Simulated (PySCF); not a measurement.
Several orderings of computed values.

All species are isolated and taken at one optimised geometry, non-relativistic unless stated; the electronic structure was computed with PySCF and density fitting.

The conformers computed, where there is a choice (atom-mapped SMILES and torsion angles):
- `[CH3:1][O:2][CH2:3][C:4]([NH2:5])=[O:6]`: C1–O2–C3–C4 180°, O2–C3–C4–N5 -1°, H–N5–C4–C3 180°, H–N5–C4–C3 0°
- `[CH3:1][CH2:2][CH2:3][N+:4](=[O:5])[O-:6]`: C1–C2–C3–N4 64°, C2–C3–N4–O5 34°
- `[SH:1][Si:2]([Cl:3])([Cl:4])[Cl:5]`: H–S1–Si2–Cl3 57°
- `[O:1]=[CH:2][NH:3][C@@H:4]1[CH2:5][C@@H:6]2[CH2:7][CH2:8][C@H:9]12`: O1–C2–N3–C4 0°, C2–N3–C4–C5 -137°
- `[CH3:1][C:2]#[C:3][BH:4][NH2:5]`: H–N5–B4–C3 180°, H–N5–B4–C3 0°
- `[CH2:1][CH2:2][c:3]1[cH:4][cH:5][cH:6][o:7]1`: C1–C2–C3–C4 -111°

The conformers of `C=C1CC[C@@H](NC=O)C1` and `C[C+]1CCCC[C@H]1F` aren't listed.

Question: Rank by HOMO–LUMO gap, lowest first (B3LYP/def2-SVPD at PBE0-D3(BJ)/def2-SVP geometries).
A. `C=C1CC[C@@H](NC=O)C1`
B. `S[Si](Cl)(Cl)Cl`
C. `C[C+]1CCCC[C@H]1F`
D. `COCC(N)=O`
E. `CCC[N+](=O)[O-]`
F. `[H][Ge]([H])([CH3])[N]=C=O`

Answer: C (5.39 eV), E (6.23 eV), A (6.56 eV), B (6.80 eV), D (7.40 eV), F (7.92 eV).

Q: By how much do the two ends of that ranking differ?

A: By 2.53 eV, between `[H][Ge]([H])([CH3])[N]=C=O` and `C[C+]1CCCC[C@H]1F`.

Question: Rank by smallest rotational constant, lowest first (PBE0-D3(BJ)/def2-SVP).
A. `CC#CBN`
B. `O=CN[C@@H]1C[C@@H]2CC[C@@H]21`
C. `[CH2]Cc1ccco1` [radical]
D. `CCC[N+](=O)[O-]`
E. `[H][Ge]([H])([CH3])[N]=C=O`

Answer: B (0.936 GHz), E (1.315 GHz), C (1.726 GHz), A (1.862 GHz), D (2.276 GHz).

Q: By how much do the two ends of that ranking differ?

A: By 1.340 GHz, between `CCC[N+](=O)[O-]` and `O=CN[C@@H]1C[C@@H]2CC[C@@H]21`.

Question: Rank by lowest singlet excitation, lowest first (TDDFT B3LYP/def2-SVPD at PBE0-D3(BJ)/def2-SVP geometries).
A. `[GeH2]([N]=C=O)[CH3]`
B. `C[C+]1CCCC[C@H]1F`
C. `[SiH3][Cu]<-[AsH3]`
D. `O=CN[C@@H]1C[C@@H]2CC[C@@H]21`

Answer: C (3.91 eV), B (4.31 eV), D (5.67 eV), A (7.01 eV).

Question: Rank by vertical ionisation energy, lowest first (ΔSCF B3LYP/def2-SVPD at PBE0-D3(BJ)/def2-SVP geometries).
A. `C[C+]1CCCC[C@H]1F`
B. `[H][Ge]([H])([CH3])[N]=C=O`
C. `O=CN[C@@H]1C[C@@H]2CC[C@@H]21`
D. `C=C1CC[C@@H](NC=O)C1`

Answer: D (8.93 eV), C (9.21 eV), B (10.27 eV), A (15.94 eV).

Q: Give the two extremes of that set in kJ/mol.

A: `C=C1CC[C@@H](NC=O)C1`: 862 kJ/mol; `C[C+]1CCCC[C@H]1F`: 1538 kJ/mol.

Question: Rank by HOMO energy, lowest first (B3LYP/def2-SVPD at PBE0-D3(BJ)/def2-SVP geometries).
A. `N([C@@H]1C[C@@H]2CC[C@H]12)C=O`
B. `C[C+]1CCCC[C@H]1F`
C. `[H][Ge]([H])([CH3])[N]=C=O`
D. `CCC[N+](=O)[O-]`
E. `[SiH3][Cu]<-[AsH3]`

Answer: B (-13.86 eV), D (-8.48 eV), C (-8.02 eV), A (-7.17 eV), E (-5.98 eV).

Q: Give the two extremes of that set in hartree.

A: `C[C+]1CCCC[C@H]1F`: -0.509 Eh; `[SiH3][Cu]<-[AsH3]`: -0.220 Eh.

Question: Rank by lowest triplet excitation (Tamm–Dancoff), lowest first (TDA B3LYP/def2-SVPD at PBE0-D3(BJ)/def2-SVP geometries).
A. `[SiH3][Cu]<-[AsH3]`
B. `C[C+]1CCCC[C@H]1F`
C. `O=CN[C@@H]1C[C@@H]2CC[C@@H]21`
D. `C=C1CC[C@@H](NC=O)C1`
E. `[CH3][GeH2][N]=C=O`

Answer: A (3.45 eV), B (3.82 eV), D (4.16 eV), C (5.15 eV), E (6.55 eV).

Wall-clock times: PBE0-D3(BJ)/def2-SVP geometry optimisation (5 runs, 10 to 20 atoms), 15 s to 3.2 min each; TDDFT B3LYP/def2-SVPD (8 runs, 6 to 20 atoms), 17 s to 13 min each. They ran on one thread of various AMD EPYC, Arm Neoverse and Intel Xeon processors (where recorded). Each time covers all that its run computed. Some hosts were shared, so the times are rough.
